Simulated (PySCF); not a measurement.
Si(GeH3)2(H)2 (Ge2H8Si), SMILES [GeH3][SiH2][GeH3]. Heavy atoms are numbered as in [SiH2:1]([GeH3:2])[GeH3:3]. Hydrogens are named by the atom that carries them.

Coordinates come from a PBE0-D3(BJ)/def2-SVP optimisation.

Level of theory: PBE/def2-TZVP (PySCF).

ESP charges are fitted to the potential on shells at 1.4 to 2.0 van der Waals radii. Atomic charges (e), one atom of each kind:

| atom | meta-Löwdin | IAO | ESP fit |
|---|---|---|---|
| Si1 (SiH2) | 0.14 | ? | 0.15 |
| Ge2 (GeH3) | 0.07 | ? | 0.01 |
| H on Si1 | -0.05 | ? | -0.04 |
| H on Ge2 | -0.03 | ? | -0.01 |

Problem. Some entries are withheld; supply them. (An estimate is asked for; the answer gives what the named calculation found.)

Solution. 
- Si1 (SiH2), IAO: 0.17
- Ge2 (GeH3), IAO: 0.15
- H on Si1, IAO: -0.08
- H on Ge2, IAO: -0.06
